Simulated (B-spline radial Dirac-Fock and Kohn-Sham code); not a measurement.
**Energy-loss ionisation edge O3 (5p3/2) of U**

System: the U atom, configuration [Rn] 5f3 6d1 7s2. Method: the first Born approximation with generalised oscillator strengths from a Dirac-Hartree-Slater potential (longitudinal and transverse terms; continuum final states only, so no white lines or fine structure). Computed with a radial finite-basis atomic code. The edge is taken at 192.0 eV (tabulated value).

Generalised oscillator strength df/dE of the whole subshell in 10⁻³ per eV, against momentum transfer:

| q (1/a₀) | 10 eV above | 15 eV above | 100 eV above | 125 eV above |
| --- | --- | --- | --- | --- |
| 0.0400 | 2.96 | 2.87 | 1.88 | 1.73 |
| 0.0695 | 2.97 | 2.88 | 1.88 | 1.73 |
| 0.121 | 3.00 | 2.90 | 1.88 | 1.73 |
| 0.210 | 3.08 | 2.99 | 1.89 | 1.74 |
| 0.365 | 3.35 | 3.24 | 1.91 | 1.75 |
| 0.634 | 4.12 | 3.98 | 2.01 | 1.80 |
| 1.10 | 6.24 | 6.07 | 2.49 | 2.06 |
| 1.91 | 10.1 | 10.2 | 5.05 | 3.75 |
| 3.33 | 8.04 | 8.74 | 10.5 | 9.18 |
| 5.78 | 1.38 | 1.56 | 3.74 | 4.19 |
| 10.0 | 0.0101 | 0.0120 | 0.0801 | 0.112 |
| 17.5 | 0.00167 | 0.00181 | 0.00284 | 0.00322 |
| 30.3 | 5.74e-05 | 6.51e-05 | 9.77e-05 | 0.000106 |

As q goes to zero the values tend to the optical oscillator strength. At 125 eV above the edge the largest value on this grid is at q = 3.33 per a₀; a free electron at rest would take up the loss of 317 eV at q = 4.83 per a₀, where the Bethe ridge forms once the loss is well above the edge energy.
